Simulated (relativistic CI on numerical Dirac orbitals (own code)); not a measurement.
# One change at a time: Mt XXXIII

Base calculation: Dirac-Coulomb-Breit CI, orbitals from a KLI potential per configuration, a model potential for QED, unscaled Slater integrals.

CI space (outside the closed core [Kr] 4d10): 4f14 5s2 5p6 5d9, 4f14 5s2 5p6 5d8 5f, 4f14 5s2 5p5 5d10, 4f14 5s2 5p6 5d8 6s, 4f14 5s2 5p6 5d8 5g, 4f14 5s2 5p5 5d9 5f, 4f14 5s 5p6 5d10, 4f14 5s2 5p6 5d7 5f 6s, 4f14 5s2 5p6 5d8 6p, 4f14 5s2 5p5 5d9 5g, 4f14 5s 5p6 5d9 5f, 4f14 5s2 5p6 5d7 6s 6p, 4f14 5s2 5p6 5d8 6d, 4f14 5s2 5p6 5d7 5f 5g, 4f14 5s2 5p5 5d9 6s, 4f14 5s2 5p6 5d8 6f, 4f14 5s2 5p6 5d8 7s, 4f14 5s2 5p6 5d8 7p, 4f13 5s2 5p6 5d10, 4f14 5p6 5d10 5f, 4f14 5p6 5d10 6p, 4f14 5s2 5p6 5d7 6s2, 4f14 5s2 5p6 5d6 5f 6s2, 4f14 5s2 5p6 5d6 5g 6s2, 4f14 5s2 5p5 5d7 5f 6s2, 4f14 5p6 5d10 6s, 4f14 5p5 5d10 5f 6s. Double excitations out of closed p, d and f shells are left out; levels of such configurations are missing from the list, as are those of other unlisted configurations, and high levels can miss mixing partners.

Variants: (1) Breit term removed. Shifts of the energy above 4f14 5s2 5p6 5d9 2D_5/2, in cm⁻¹, for the lowest level and the first level of each name with at least 55 % of one term (blank where a level changes its place among those of its configuration and J or its character, or is not in the variant):

```json
{"Level": "4f14 5s2 5p6 5d9 2D_5/2", "Base": "0", "Δ(1)": "0"}
{"Level": "4f14 5s2 5p6 5d9 2D_3/2", "Base": "253094", "Δ(1)": "+3741"}
{"Level": "4f14 5s2 5p6 5d8 5f 4I°_15/2", "Base": "1561112", "Δ(1)": "+5487"}
{"Level": "4f14 5s2 5p6 5d8 5f 4H°_13/2", "Base": "1573237", "Δ(1)": "+5333"}
{"Level": "4f14 5s2 5p6 5d8 5f 4F°_3/2", "Base": "1726056", "Δ(1)": "+6653"}
{"Level": "4f14 5s2 5p6 5d8 6s 4F_9/2", "Base": "1757361", "Δ(1)": "-2335"}
{"Level": "4f14 5s2 5p6 5d8 5f 4I°_11/2", "Base": "1758129", "Δ(1)": "+7303"}
{"Level": "4f14 5s2 5p6 5d8 5f 2K°_13/2", "Base": "1774935", "Δ(1)": "+7629"}
{"Level": "4f14 5s2 5p6 5d8 6s 2F_7/2", "Base": "1775412", "Δ(1)": "-2304"}
{"Level": "4f14 5s2 5p6 5d8 5f 2K°_15/2", "Base": "1833841", "Δ(1)": "+9476"}
```

At this charge energies of transitions that change n are usually good to better than 1 %, and those within a shell (Δn = 0) to a few per cent.

Ionisation energy from the two ground configurations alone: base 1072.03 eV; Breit term removed 1072.61 eV. The NIST ASD value (theoretical) is 1072 eV.

LS names give the leading component of a level, which can be under half, so a name can repeat, a term be missing and a line seem to break the LS rules.

Run times: of two timed runs behind this, the shorter took 6.8 s of wall time and the longer 7.6 s, on one thread of Intel Xeon 6975P-C (Granite Rapids). The hosts were shared with other jobs, which can slow a run.
